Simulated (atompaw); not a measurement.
# LDA (PW92) PAW (atompaw) dataset for Yb, scalar-relativistic all-electron reference.

atompaw 4.2.0.5 input, output lines left out:

```
Yb 70
LDA-PW scalarrelativistic loggrid 2001 logderivrange -6 5 276
6 6 5 4 0 0
6 1 0
5 2 0
0 0 0
c
c
c
c
v
v
c
c
c
v
v
c
c
v
v
3
3.00 2.35 2.15 1.75
n
n
y
0.55
n
y
0.25
n
custom rrkj gramschmidtortho besselshape
4 0 troulliermartins
2.10
1.95
2.50
3.00
3.00
3.00
1.30
1.30
```

All-electron outer shells of the reference configuration (LDA (PW92), scalar-relativistic, ld1.x):

```
shell  level (eV)  outermost node (bohr)  outermost maximum (bohr)
   4p     -337.61                   0.26                      0.48
   4d     -177.78                   0.24                      0.49
   5s      -55.10                   0.58                      1.07
   5p      -27.59                   0.62                      1.24
   6s       -4.08                   1.46                      3.20
   4f       -3.24                      –                      0.49
   6p       -1.16                   1.81                      4.66
   5d       -0.83                   0.70                      2.12
```

(1) Estimate the cutoffs (Ry, on a coarse ladder) from which the occupation-weighted sum of valence levels, in a spherical-Bessel basis at the reference potential, stays within 10 and 1 mRy of its value at 400 Ry.

(2) What does a ghost test show?

(3) Is the overlap operator S = 1 + Σ q|β⟩⟨β| positive definite (Bessel basis up to 400 Ry)?

(4) Which valence shell sets the plane-wave cutoff?

Results:

(1) 110 Ry and 180 Ry.

(2) No extra level below or beside the all-electron valence levels (s, p, d, f tested). The logarithmic derivative shows an extra or strongly shifted pseudo pole above the reference energy (p near 1.87 Ry).

(3) Yes: its lowest eigenvalue is 0.14 (s channel).

(4) 4f: its level needs 110 Ry to come within 1 mRy, against 25 Ry for 6s.

Cost: the atompaw run behind this took 2.3 min on one thread (processor not recorded).
